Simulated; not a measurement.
Species: the mercury ion Hg3+. Configuration: [Xe] 4f14 5d9. All-electron calculation, scalar-relativistic Kohn-Sham, XLYP, spin-polarised, spherical densities, point nucleus; open shells are filled with parallel spins first (spin-orbit coupling, left out, can overturn this in heavy ions). Program: a radial shooting solver on a logarithmic mesh with Libxc functionals.

X-ray form factor f0, the Fourier transform of the density (f0(0) = 77):

sin(theta)/lambda (1/angstrom),f0 (electrons)
0.05,76.315
0.1,74.368
0.15,71.446
0.2,67.915
0.25,64.124
0.3,60.340
0.4,53.394
0.5,47.576
0.6,42.760
0.8,35.113
1,29.074
1.25,23.265
1.5,19.253
2,14.880

The calculation behind this took 0.37 s of wall time on one thread (processor not recorded).
